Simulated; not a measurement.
`[CH3][Ga]([Cl])[SeH]` → C• + Cl• + Ga• + 4 H• + Se•  (atomization)

Gas-phase electronic energies from the program, PBE0-D4/def2-TZVP geometries. CCSD(T)/CBS adds triple-zeta CCSD(T) − MP2 to the extrapolated MP2 energy (def2 sets, frozen cores). This one scheme is used for every species, atoms too. For atomizations the MP2-based limit and the directly extrapolated one differ by several kJ/mol either way, and by 10 to 25 for some Ge, Se and Sn compounds, so smaller differences from it don't rank the levels. DFT in def2-TZVPP. No spin–orbit coupling; open shells (•) take unrestricted orbitals. Spin–orbit coupling would lower the free atoms: a little for C, Cl; clearly for Ga, Se. Bonds to Ga, Se are less sure, by a few kJ/mol each and by 10 to 20 or more in all where they break to atoms, as the def2 sets lack core-valence functions. Scalar relativity is left out up to krypton. One conformer a species, not always the lowest.

```json
{"level": "revPBE-D4", "ΔE (kcal/mol)": "595.7", "difference from CCSD(T)/CBS": "-13.1"}
{"level": "r2SCAN-D4", "ΔE (kcal/mol)": "610.1", "difference from CCSD(T)/CBS": "1.3"}
{"level": "B97M-V", "ΔE (kcal/mol)": "607.1", "difference from CCSD(T)/CBS": "-1.7"}
{"level": "r2SCAN0-D4", "ΔE (kcal/mol)": "603.0", "difference from CCSD(T)/CBS": "-5.8"}
{"level": "BHLYP", "ΔE (kcal/mol)": "580.9", "difference from CCSD(T)/CBS": "-27.9"}
{"level": "HF/def2-TZVPP", "ΔE (kcal/mol)": "448.0", "difference from CCSD(T)/CBS": "-160.8"}
{"level": "CCSD(T)/def2-TZVPP", "ΔE (kcal/mol)": "594.8", "difference from CCSD(T)/CBS": "-14.0"}
{"level": "MP2/def2-QZVPP", "ΔE (kcal/mol)": "611.4", "difference from CCSD(T)/CBS": "2.6"}
{"level": "HF/CBS(def2)", "ΔE (kcal/mol)": "447.6", "difference from CCSD(T)/CBS": "-161.2"}
{"level": "MP2/CBS(def2)", "ΔE (kcal/mol)": "617.5", "difference from CCSD(T)/CBS": "8.7"}
{"level": "CCSD(T)/CBS", "ΔE (kcal/mol)": "608.8", "difference from CCSD(T)/CBS": "0"}
```

Largest T1 diagnostic among the species: 0.013.

The D4 term adds +7.8 kcal/mol with B3LYP and +4.1 kcal/mol with PBE0; it sums over pairs of atoms, weighted by their polarisabilities, and B3LYP, whose exchange is more repulsive, gets the larger term. From BLYP to BHLYP (50 % exact exchange), in def2-TZVPP and without D4, ΔE moves by −2.7 kcal/mol: exact exchange takes away binding that semilocal exchange gives to molecules.

B3LYP here is the variant with VWN-RPA as its local correlation; programs differ in this.

Wall times of runs on species here (8 atoms): revPBE-D4/def2-TZVPP single point, 1.4 s; PBE0-D4/def2-TZVPP single point, 2.6 s; r2SCAN0-D4/def2-TZVPP single point, 3.7 s; B97M-V/def2-TZVPP single point, 5.5 s; PBE0-D4/def2-TZVP relaxation, 58 s; PBE0-D4/def2-TZVP vibrational analysis, 1.7 min. They ran on 4 threads of Intel Xeon Platinum 8488C. The hosts were shared with other jobs. The program was a development build.
